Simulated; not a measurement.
Stretching the O5–H6 bond in H5InO (SMILES O.[InH3]) (multiplicity 1 held, fragments rigid). Energies count from the point at 0.965 Å.
Geometry at that point (charge 0, multiplicity 1):
```xyz
7

In    -0.361     0.173    -0.054
H     -0.821     0.512     1.579
H      0.369     1.417    -1.029
H     -0.946    -1.265    -0.843
O      1.836    -0.874     0.376
H      2.538    -0.386    -0.071
H      1.859    -1.772     0.026
```

Restricted levels (R-, RO-) in cc, def2 and unpolarised 6-31G sets keep to the state of the molecule at rest. Active spaces are followed from a long bond inwards. Levels need not reach the same state.

Frozen-core correlation. Filled d and f shells under p-block atoms count as core.

Codes used: the program. Each number belongs to the level named beside it. In def2 rows elements past Kr take small-core potentials, without spin–orbit coupling.

R-PBE/def2-TZVPP gives 142.86 kcal/mol for the energy at R = 3.087 Å.

Task: Predict the shift from PBE, with its sign, for: R-r2SCAN/def2-TZVPP, R-B3LYP/def2-TZVPP, R-wB97X-V/def2-TZVPP, R-MP2/def2-TZVPP, R-CCSD(T)/def2-TZVPP, SC-NEVPT2 on CASSCF(4,3)/def2-TZVPP, FIC-MRCISD+Q on CASSCF(4,3)/def2-TZVPP.

Result: R-r2SCAN/def2-TZVPP 12.19; R-B3LYP/def2-TZVPP 17.24; R-wB97X-V/def2-TZVPP 45.18; R-MP2/def2-TZVPP 4.71; R-CCSD(T)/def2-TZVPP -34.52; SC-NEVPT2 on CASSCF(4,3)/def2-TZVPP -14.51; FIC-MRCISD+Q on CASSCF(4,3)/def2-TZVPP -17.76 kcal/mol. 4 of 7 lie above PBE; the widest gap is to R-wB97X-V/def2-TZVPP. With the bond stretched this far, CCSD(T) on a closed-shell reference breaks down: its value, well below both multireference levels, is a failure of the method and not the bond's true energy.

Doubts at one or more of the structures used: a restricted determinant that unrestricted orbitals would lower (R-PBE/def2-TZVPP, R-r2SCAN/def2-TZVPP, R-B3LYP/def2-TZVPP, R-wB97X-V/def2-TZVPP, R-MP2/def2-TZVPP, R-CCSD(T)/def2-TZVPP); other coupled-cluster roots lie near (R-CCSD(T)/def2-TZVPP); T1 above 0.05 (R-CCSD(T)/def2-TZVPP); active orbitals that take no part (SC-NEVPT2 on CASSCF(4,3)/def2-TZVPP, FIC-MRCISD+Q on CASSCF(4,3)/def2-TZVPP).
